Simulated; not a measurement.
One start relaxed at several levels (unnamed code in def2-TZVP; correlated levels with the program's default frozen cores; r2SCANh unrestricted, CAM-B3LYP unrestricted, MP2 restricted, CCSD(T) restricted): [CHF2]+, multiplicity 1.

```xyz
4

F     -1.0254    -0.6014     0.0332
C     -0.0007     0.0311     0.0410
F      1.0554    -0.5752    -0.0561
H     -0.0293     1.1455    -0.0181
```
Charge +1, spin multiplicity 1.

MP2 started from a stationary point reached with r2SCANh/def2-TZVP; CCSD(T) started from a stationary point reached with r2SCANh/def2-TZVP. Bonds are judged by distance (1.2 times the sum of covalent radii, 1.32 for bridging hydrogen, 1.5 where pieces are held stiffly; atoms across a flat four-ring of two O, N, S or halogen bridges, and doubly bridged s-block atoms, are not joined).

```json
[
 {"level": "r2SCANh", "first stationary point": "minimum", "lowering from it (kcal/mol)": "0.0", "final structure": "same bonds, trigonal planar", "point group": "C2v", "C–F bonds (Å)": "1.229", "C–H bonds (Å)": "1.096", "lowest mode (cm⁻¹)": "679", "rough cost (core-s, shared machine)": "80"},
 {"level": "CAM-B3LYP", "first stationary point": "minimum", "lowering from it (kcal/mol)": "0.0", "final structure": "same bonds, trigonal planar", "point group": "C2v", "C–F bonds (Å)": "1.228", "C–H bonds (Å)": "1.097", "lowest mode (cm⁻¹)": "676", "rough cost (core-s, shared machine)": "60"},
 {"level": "MP2", "first stationary point": "minimum", "lowering from it (kcal/mol)": "0.0", "final structure": "same bonds, trigonal planar", "point group": "C2v", "C–F bonds (Å)": "1.231", "C–H bonds (Å)": "1.094", "lowest mode (cm⁻¹)": "678", "rough cost (core-s, shared machine)": "30 (from a pre-relaxed start)"},
 {"level": "CCSD(T)", "first stationary point": "minimum", "lowering from it (kcal/mol)": "0.0", "final structure": "same bonds, trigonal planar", "point group": "C2v", "C–F bonds (Å)": "?", "C–H bonds (Å)": "1.097", "lowest mode (cm⁻¹)": "?", "rough cost (core-s, shared machine)": "500 (from a pre-relaxed start)"}
]
```

Question: Estimate the withheld CCSD(T) entries.

Answer: 
- CCSD(T), C–F bonds (Å): 1.232
- CCSD(T), lowest mode (cm⁻¹): 674

No other multiplicity that converged ends lower.
r2SCANh, CAM-B3LYP: At the end point <S²> = 0.00.
